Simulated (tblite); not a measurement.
Parent: `[N:1]#[C:2][SiH:3]1[SiH2:4][CH2:5][SiH2:6]1`, C2H7NSi3.

Computed geometry: GFN2-xTB, gas phase. One conformer each, not checked by frequencies here.

```csv
coordinate of the parent,value
N1≡C2,1.148 Å
C2–Si3,1.864 Å
Si3–Si4,2.350 Å
Si4–C5,1.934 Å
C5–Si6,1.934 Å
Si3–Si6,2.349 Å
N1–C2–Si3,178.0°
C2–Si3–Si4,114.2°
C2–Si3–Si6,114.1°
Si4–Si3–Si6,81.4°
Si3–Si4–C5,86.9°
Si4–C5–Si6,104.8°
Si3–Si6–C5,86.9°
```

Problem. How does the shared frame change in `[CH3:1][C:2](=[O:3])[NH:4][Si:5]1([C:6]#[N:7])[SiH2:8][CH2:9][SiH2:10]1` with C1–C2–N4–Si5 179°, C2–N4–Si5–C6 179°, C4H10N2OSi3? Atoms pair as N1 = N7, C2 = C6, Si3 = Si5, Si4 = Si8, C5 = C9, Si6 = Si10 (parent first).

Solution. 
| parent | relative | value in the relative | change |
| --- | --- | --- | --- |
| N1≡C2 | N7≡C6 | 1.148 Å | 0.000 |
| C2–Si3 | C6–Si5 | 1.873 Å | +0.009 |
| Si3–Si4 | Si5–Si8 | 2.354 Å | +0.004 |
| Si4–C5 | Si8–C9 | 1.931 Å | -0.003 |
| C5–Si6 | C9–Si10 | 1.932 Å | -0.002 |
| Si3–Si6 | Si5–Si10 | 2.355 Å | +0.006 |
| N1–C2–Si3 | N7–C6–Si5 | 175.8° | -2.2 |
| C2–Si3–Si4 | C6–Si5–Si8 | 124.6° | +10.4 |
| C2–Si3–Si6 | C6–Si5–Si10 | 125.0° | +10.9 |
| Si4–Si3–Si6 | Si8–Si5–Si10 | 81.4° | 0.0 |
| Si3–Si4–C5 | Si5–Si8–C9 | 86.6° | -0.3 |
| Si4–C5–Si6 | Si8–C9–Si10 | 105.3° | +0.5 |
| Si3–Si6–C5 | Si5–Si10–C9 | 86.6° | -0.3 |

Of the parent's bonds, C2–Si3 changes most (+0.009 Å). Bonds of the relative outside the shared frame: C1–C2 1.506, C2=O3 1.223, C2–N4 1.340, N4–Si5 1.782 Å.

Problem. How does the shared frame change in `[N:1]#[C:2][Si:3]1([S:4][SiH3:5])[SiH2:6][CH2:7][SiH2:8]1` with C2–Si3–S4–Si5 54°, C2H9NSSi4? Atoms pair as N1 = N1, C2 = C2, Si3 = Si3, Si4 = Si6, C5 = C7, Si6 = Si8 (parent first).

Solution. 
| parent | relative | value in the relative | change |
| --- | --- | --- | --- |
| N1≡C2 | N1≡C2 | 1.148 Å | 0.000 |
| C2–Si3 | C2–Si3 | 1.870 Å | +0.006 |
| Si3–Si4 | Si3–Si6 | 2.349 Å | -0.001 |
| Si4–C5 | Si6–C7 | 1.935 Å | +0.001 |
| C5–Si6 | C7–Si8 | 1.931 Å | -0.003 |
| Si3–Si6 | Si3–Si8 | 2.354 Å | +0.005 |
| N1–C2–Si3 | N1–C2–Si3 | 179.3° | +1.3 |
| C2–Si3–Si4 | C2–Si3–Si6 | 116.4° | +2.2 |
| C2–Si3–Si6 | C2–Si3–Si8 | 114.3° | +0.2 |
| Si4–Si3–Si6 | Si6–Si3–Si8 | 82.1° | +0.7 |
| Si3–Si4–C5 | Si3–Si6–C7 | 85.8° | -1.1 |
| Si4–C5–Si6 | Si6–C7–Si8 | 106.0° | +1.2 |
| Si3–Si6–C5 | Si3–Si8–C7 | 85.7° | -1.2 |

Of the parent's bonds, C2–Si3 and Si3–Si6 change most and about equally (+0.005 to +0.006 Å). Bonds of the relative outside the shared frame: Si3–S4 2.189, S4–Si5 2.139 Å. Point group Cs → C1.

Cost: 3 timed runs behind this (GFN2-xTB geometry optimisation; inputs of 13 to 20 atoms) took 1 s of wall time each, on one thread of Arm Neoverse N1 or Arm Neoverse V2. The hosts were shared with other jobs.
